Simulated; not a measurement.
Reactions of `CB(Cl)B[SiH3]`.

Isolated molecules relaxed with PBE0-D4/def2-TZVP; ΔE leaves out vibrations. CCSD(T)/CBS is the MP2 limit (def2-TZVPP, def2-QZVPP) plus CCSD(T) − MP2 in def2-TZVPP, frozen cores. This one scheme is used for every species, atoms too. DFT in def2-TZVPP. Open shells (•) are unrestricted, without spin–orbit coupling. Spin–orbit coupling would lower the free atoms: a little for B, C, Cl, Si. Bonds to Ge, Zn are less sure, by a few kJ/mol each and by 10 to 20 or more in all where they break to atoms, as the def2 sets lack core-valence functions. Scalar relativity is left out up to krypton. One conformer a species, not always the lowest.

```
                                                                       reaction  CCSD(T)/CBS(def2) (kcal/mol)
                                    `CB(Cl)B[SiH3]` + BH₃ → `BB[SiH3]` + `CBCl`                          -3.6
       `CB(Cl)B[SiH3]` + `[Cl][GeH2][Cl]` → `[SiH3][BH][GeH2][Cl]` + `CB(Cl)Cl`                          -4.5
                                 `CB(Cl)B[SiH3]` → 2 B• + C• + Cl• + 7 H• + Si•                         979.7
   `CB(Cl)B[SiH3]` + `[OH][Zn][O][SiH3]` → `[SiH3][O][Zn][O][SiH3]` + `BB(C)Cl`                         -26.6
                                              `CB(Cl)B[SiH3]` → `CB([SiH3])BCl`                             ?
     `CB(Cl)B[SiH3]` + `F[CH2][GeH2][Cl]` → `CB(Cl)CF` + `[SiH3][BH][GeH2][Cl]`                          -8.0
`CB(Cl)B[SiH3]` + `C[N]([SiH3])[GeH3]` → `CN([SiH3])B[SiH3]` + `C[B](Cl)[GeH3]`                         -31.0
                              `CB(Cl)B[SiH3]` + `BOB` → `BOB[SiH3]` + `BB(C)Cl`                           4.8
                                              `CB(Cl)B[SiH3]` → `CBB([SiH3])Cl`                             ?
          `CB(Cl)B[SiH3]` + `C=C(F)[SiH2]O` → `C=C(F)B[SiH3]` + `CB(Cl)[SiH2]O`                             ?
```

(1) Fill in the missing values. (An estimate is asked.)

Largest T1 diagnostic: 0.016, for `[OH][Zn][O][SiH3]`.

Answers

(1) The calculation gave: `CB(Cl)B[SiH3]` → `CB([SiH3])BCl`: +2.1 kcal/mol; `CB(Cl)B[SiH3]` → `CBB([SiH3])Cl`: +2.9 kcal/mol; `CB(Cl)B[SiH3]` + `C=C(F)[SiH2]O` → `C=C(F)B[SiH3]` + `CB(Cl)[SiH2]O`: -1.6 kcal/mol.

Wall times of runs on species here (4 to 15 atoms): PBE0-D4/def2-TZVPP single point (22 runs), 0.45 to 20 s each on 2 to 4 threads, plus one NVIDIA H100 GPU for one of the runs; CCSD(T)/def2-QZVPP single point (2 runs), 4.6 to 71 s each on 2 to 4 threads; PBE0-D4/def2-TZVP relaxation (22 runs), 2 s to 8.1 min each on 2 to 4 threads, plus one NVIDIA H100 GPU for one of the runs; CCSD(T)/def2-TZVPP single point (20 runs), 0.85 s to 8.2 min each on 2 to 4 threads. They ran on various AMD EPYC, Arm Neoverse and Intel Xeon processors (where recorded). Some hosts and some GPUs were shared with other jobs. The program was a development build.
